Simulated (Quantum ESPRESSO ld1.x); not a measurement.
The lawrencium ion Lr3+, 100 electrons, occupied as [Rn] 5f13.75 6f0.25 (fractional occupations, a model configuration).

All-electron calculation, Dirac Kohn-Sham, exchange-only LDA, spin-unpolarised, spherical densities, point nucleus; open shells are shared between the two j in proportion to 2j + 1. Program: ld1.x of Quantum ESPRESSO 7.5.

Energy parts (eV):
part                energy
total             -1027344
kinetic            1366033
electron-nucleus  -2751416
Hartree             373410
exchange            -15371

Orbitals (lengths in bohr, moments of r in powers of bohr; <r^-3> diverges for s and p1/2; r(max) is where P^2 peaks; r(90%) holds 90 % of the orbital's charge):
| orbital | occ. | eigenvalue (eV) | <r^-3> | r(max) | r(90%) | <r^2> |
|---|---|---|---|---|---|---|
| 1s1/2 | 2 | -153762 | - | 0.0065 | 0.0214 | 0.0001858 |
| 2s1/2 | 2 | -30059.1 | - | 0.040 | 0.0751 | 0.002686 |
| 2p1/2 | 2 | -29068.9 | - | 0.028 | 0.0643 | 0.001799 |
| 2p3/2 | 4 | -22230.0 | 53660 | 0.038 | 0.0801 | 0.002954 |
| 3s1/2 | 2 | -7866.54 | - | 0.115 | 0.183 | 0.01754 |
| 3p1/2 | 2 | -7420.64 | - | 0.106 | 0.175 | 0.01557 |
| 3p3/2 | 4 | -5798.62 | 14000 | 0.126 | 0.204 | 0.02158 |
| 3d3/2 | 4 | -5133.00 | 2521 | 0.097 | 0.181 | 0.01595 |
| 3d5/2 | 6 | -4829.68 | 1800 | 0.101 | 0.189 | 0.01751 |
| 4s1/2 | 2 | -2148.41 | - | 0.254 | 0.380 | 0.07964 |
| 4p1/2 | 2 | -1942.09 | - | 0.250 | 0.380 | 0.07837 |
| 4p3/2 | 4 | -1495.71 | 3928 | 0.289 | 0.436 | 0.1037 |
| 4d3/2 | 4 | -1180.93 | 680.8 | 0.275 | 0.436 | 0.1002 |
| 4d5/2 | 6 | -1103.39 | 470.3 | 0.284 | 0.451 | 0.1077 |
| 4f5/2 | 6 | -688.206 | 123.8 | 0.236 | 0.440 | 0.09580 |
| 4f7/2 | 8 | -666.285 | 113.9 | 0.240 | 0.448 | 0.09922 |
| 5s1/2 | 2 | -523.882 | - | 0.513 | 0.754 | 0.3200 |
| 5p1/2 | 2 | -437.448 | - | 0.522 | 0.781 | 0.3393 |
| 5p3/2 | 4 | -318.084 | 1042 | 0.598 | 0.899 | 0.4501 |
| 5d3/2 | 4 | -194.522 | 156.5 | 0.632 | 0.996 | 0.5356 |
| 5d5/2 | 6 | -177.113 | 105.6 | 0.653 | 1.04 | 0.5803 |
| 6s1/2 | 2 | -97.5323 | - | 1.07 | 1.66 | 1.527 |
| 6p1/2 | 2 | -71.1343 | - | 1.15 | 1.86 | 1.872 |
| 6p3/2 | 4 | -52.0537 | 154.0 | 1.37 | 2.24 | 2.710 |
| 5f5/2 | 5.89286 | -39.8783 | 16.04 | 0.754 | 1.52 | 1.123 |
| 5f7/2 | 7.85714 | -37.1802 | 14.25 | 0.772 | 1.58 | 1.201 |
| 7s1/2 | 0 | -25.8462 | - | 2.54 | 3.98 | 8.758 |
| 6d3/2 | 0 | -24.9460 | 11.96 | 1.80 | 3.25 | 5.395 |
| 6d5/2 | 0 | -23.6543 | 7.760 | 1.91 | 3.41 | 5.948 |
| 6f5/2 | 0.107143 | -9.5491 | 0.3010 | 4.42 | 7.24 | 27.57 |
| 6f7/2 | 0.142857 | -9.4975 | 0.2990 | 4.45 | 7.30 | 28.06 |

The highest occupied level is 6f7/2 at -9.497 eV. The configuration is held as typed, so some empty levels lie below it. The density falls to 0.001 e/bohr^3 at r = 3.33 bohr. Summed over all electrons, <r^2> = 52.89 bohr^2, which gives a Langevin (diamagnetic) susceptibility term of -41.9 x 10^-6 cm^3/mol.

The run behind this took 0.88 s of wall time on one thread (processor not recorded).
